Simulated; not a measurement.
All-electron atom: Db+ in [Rn] 5f14 6d2 7s1 7d1 (not the ground configuration). Method: Dirac Kohn-Sham, BLYP, spin-unpolarised, spherical densities, point nucleus; open shells fill j = l - 1/2 first; computed with a radial shooting solver on a logarithmic mesh with Libxc functionals. Some entries of the table are withheld. Estimate them.

| orbital | occ. | eigenvalue (eV) | <r^2> (bohr^2) |
|---|---|---|---|
| 1s1/2 | 2 | -161839.2 | 0.0001742 |
| 2s1/2 | 2 | -31896.30 | 0.002509 |
| 2p1/2 | 2 | -30849.04 | 0.001671 |
| 2p3/2 | 4 | -23253.84 | 0.002825 |
| 3s1/2 | 2 | -8385.437 | 0.01643 |
| 3p1/2 | 2 | -7916.716 | (1) |
| 3p3/2 | 4 | -6106.781 | (2) |
| 3d3/2 | 4 | -5419.303 | 0.01516 |
| 3d5/2 | 6 | -5087.436 | 0.01671 |
| 4s1/2 | 2 | -2307.292 | 0.07442 |
| 4p1/2 | 2 | -2089.740 | 0.07311 |
| 4p3/2 | 4 | -1587.744 | 0.09806 |
| 4d3/2 | 4 | -1260.228 | 0.09434 |
| 4d5/2 | 6 | -1174.352 | 0.1017 |
| 4f5/2 | 6 | -742.9599 | 0.08963 |
| 4f7/2 | 8 | -718.4370 | 0.09294 |
| 5s1/2 | 2 | -562.2198 | 0.2968 |
| 5p1/2 | 2 | -470.2932 | 0.3136 |
| 5p3/2 | 4 | -334.4514 | 0.4206 |
| 5d3/2 | 4 | -203.9410 | 0.4944 |
| 5d5/2 | 6 | -184.2342 | 0.5362 |
| 6s1/2 | 2 | -95.9366 | 1.377 |
| 6p1/2 | 2 | -66.9750 | 1.668 |
| 6p3/2 | 4 | -44.1387 | 2.470 |
| 5f5/2 | 6 | -36.9993 | 0.9410 |
| 5f7/2 | 8 | -33.6658 | 1.001 |
| 7s1/2 | 1 | -16.2183 | 8.838 |
| 6d3/2 | 2 | (3) | 5.282 |
| 6d5/2 | 0 | (4) | 6.001 |
| 7p1/2 | 0 | -10.6422 | (5) |
| 7p3/2 | 0 | -8.2151 | (6) |
| 7d3/2 | 1 | -3.6458 | (7) |
| 7d5/2 | 0 | -3.4967 | (8) |
| 6f5/2 | 0 | -2.0939 | 75.24 |
| 6f7/2 | 0 | -2.0879 | 75.83 |

Answer. 
(1) 3p1/2 <r^2> (bohr^2): 0.01456
(2) 3p3/2 <r^2> (bohr^2): 0.02056
(3) 6d3/2 eigenvalue (eV): -14.7077
(4) 6d5/2 eigenvalue (eV): -13.2769
(5) 7p1/2 <r^2> (bohr^2): 12.96
(6) 7p3/2 <r^2> (bohr^2): 18.86
(7) 7d3/2 <r^2> (bohr^2): 49.95
(8) 7d5/2 <r^2> (bohr^2): 53.72

The run behind this took 0.36 s (wall time) on one thread (processor not recorded).
